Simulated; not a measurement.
Reactions of C5H12O (`CCC(C)(C)O`).

Computed with an electronic-structure code on PBE0-D4/def2-TZVP structures; ΔE is electronic, products minus reactants. CCSD(T)/CBS is the MP2 limit (def2-TZVPP, def2-QZVPP) plus CCSD(T) − MP2 in def2-TZVPP, frozen cores. This one scheme is used for every species. For Ga outer-core shells are correlated without core-valence functions, which leaves a few kJ/mol of doubt a bond. Scalar relativity is left out up to krypton. One conformer a species, not always the lowest.

Task: Order these by ΔE at CCSD(T)/CBS, lowest first. (Best estimate.)
A. `CCC(C)(C)O` + H₂ → `CCC(C)C` + H₂O
B. `CCC(C)(C)O` → `CCCCOC`
C. `CCC(C)(C)O` + `N=CS` → `CSC=N` + `CCC(C)O`
D. `CCC(C)(C)O` + `[OH][Ga]([F])[SH]` → `C[O][Ga]([F])[SH]` + tert-butanol
E. `CCC(C)(C)O` + `NB(F)F` → `CNB(F)F` + tert-butanol

Result: A (-83.5 kJ/mol), C (+5.7 kJ/mol), E (+31.7 kJ/mol), D (+58.9 kJ/mol), B (+68.9 kJ/mol).

Largest T1 diagnostic: 0.014, for `[OH][Ga]([F])[SH]`.

Wall-clock times of runs on species here: PBE0-D4/def2-TZVP vibrational analysis (7 runs), 0.15 s to 2.9 min each. They ran on 2 to 4 threads of various AMD EPYC, Arm Neoverse and Intel Xeon processors (where recorded), plus one NVIDIA H100 GPU for one of the runs. Some shared hosts and GPUs; development build.
